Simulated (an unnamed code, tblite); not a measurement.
Cost and result up the ladder for Sn₂₁H₃₁Br, a nanocrystal cut from the lattice of tin (1 of the caps Br) (53 atoms). The state is a singlet with charge 0. Geometry: r2SCAN-D4/def2-SVP.

```xyz
53

Sn    2.475   -3.209    4.161
Sn    3.723    4.276    1.176
Sn    2.520    2.568   -3.005
Sn    2.362   -0.388    0.498
Sn   -0.914   -0.227    3.616
Sn   -0.870    2.692    0.054
Sn   -1.933   -1.765   -0.627
Sn   -1.797   -4.645    2.993
Sn   -1.819    1.215   -4.134
Sn   -5.501    1.245   -1.218
Sn    3.796    1.573    1.916
Sn    3.280   -2.842    1.511
Sn   -0.278   -2.817    4.468
Sn    3.219   -0.006   -2.149
Sn    4.010    4.481   -1.596
Sn   -0.231    2.992   -2.655
Sn   -1.420   -4.387    0.235
Sn   -1.424   -1.451   -3.369
Sn   -0.394    0.049    0.870
Sn   -4.644   -1.202   -0.167
Sn   -4.547    1.769   -3.794
Br    6.171    0.994    1.169
H     2.914   -4.780    4.711
H     3.301   -2.071    5.152
H     5.041    5.041    1.970
H     2.277    5.031    1.711
H     2.881    2.738   -4.687
H     0.041    0.935    4.461
H    -2.564    0.148    3.937
H     0.112    3.732    1.017
H    -2.508    3.130    0.356
H    -1.442   -6.254    3.492
H    -3.463   -4.366    3.326
H    -1.435    1.387   -5.810
H    -5.014    2.509   -0.162
H    -7.222    1.257   -1.257
H     3.842    1.322    3.625
H     4.993   -2.890    1.380
H     2.648   -4.113    0.537
H    -0.688   -2.986    6.138
H     4.921   -0.215   -2.229
H     2.493   -1.187   -3.168
H     5.674    4.291   -1.984
H     3.534    6.059   -2.096
H    -0.617    4.601   -3.155
H     0.188   -4.829   -0.188
H    -2.479   -5.458   -0.599
H     0.158   -2.005   -3.751
H    -2.535   -2.442   -4.239
H    -4.944   -1.236    1.531
H    -5.584   -2.464   -0.869
H    -4.873    3.411   -4.197
H    -5.434    0.792   -4.902
```

The unnamed code on 10 threads of AMD EPYC 7R13 on a shared host and a whole NVIDIA H100 80GB HBM3; xTB runs through tblite. Times are rough, summed over both states, and most runs start from the orbitals of an earlier one. PBE0-D4/def2-TZVP serves as the yardstick here, not as an exact answer. The other state is a triplet.

In the def2 sets Sn takes a core potential; there is no spin–orbit coupling. The xTB rows come from tblite. Single mean-field runs in def2-TZVP are fitted with def2-universal-jkfit. HOMO above LUMO, or a gap near zero within one spin, warns that the state may not be the lowest or that an electron is smeared out.

xTB has no spin-polarisation term.

```tsv
level	functions	vertical triplet (eV)	difference from PBE0-D4/def2-TZVP (eV)	remarks
GFN1-xTB	260	1.76	-1.72	–
GFN2-xTB	229	1.19	-2.30	–
PBE0-D4/def2-TZVP (with forces)	1284	3.49	0.00	–
PBE-D4/def2-TZVP (with forces)	1284	2.87	-0.61	gap within one spin near zero (triplet)
```

(1) Estimate how long each takes.

Results:

(1) PBE-D4/def2-TZVP (with forces) 33 s; PBE0-D4/def2-TZVP (with forces) 79 s. On shared hardware such times vary by a factor of up to 3.
